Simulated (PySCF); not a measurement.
Fr: ionisation energy

Fr [Rn] 7s1 (2S) → Fr⁺ [Rn] (1S), as a difference of total energies. All numbers are calculated (PySCF 2.14, scalar relativity by spin-free X2C-1e, in aug-cc-pVTZ-X2C (10s9p7d4f, 100 functions)). The calculations carry no spin-orbit coupling.

```tsv
method	ionisation energy (eV)
UHF	3.576
r2SCANh	3.935
revPBE	4.052
```

For comparison: 4.073 eV (measured; NIST Atomic Spectra Database, ionization energies).
